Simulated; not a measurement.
Values are calculated unless marked as measured or tabulated.
As3+, 30 electrons, occupied as [Ar] 3d10 4s2. Level of theory: scalar-relativistic Kohn-Sham, PBE, spin-polarised, spherical densities, finite nucleus; Fermi nuclear charge, rms radius 4.0968 fm (a radial shooting solver on a logarithmic mesh with Libxc functionals).

X-ray form factor f0, the Fourier transform of the density (f0(0) = 30):

sin(theta)/lambda (1/angstrom)  f0 (electrons)
0.05                                    29.703
0.1                                     28.862
0.15                                    27.611
0.2                                     26.109
0.25                                    24.497
0.3                                     22.871
0.4                                     19.762
0.5                                     16.952
0.6                                     14.494
0.8                                     10.743
1                                        8.416
1.25                                     6.821
1.5                                      5.914
2                                        4.606

Timing: the run behind this took 0.18 s of wall time on one thread (processor not recorded).
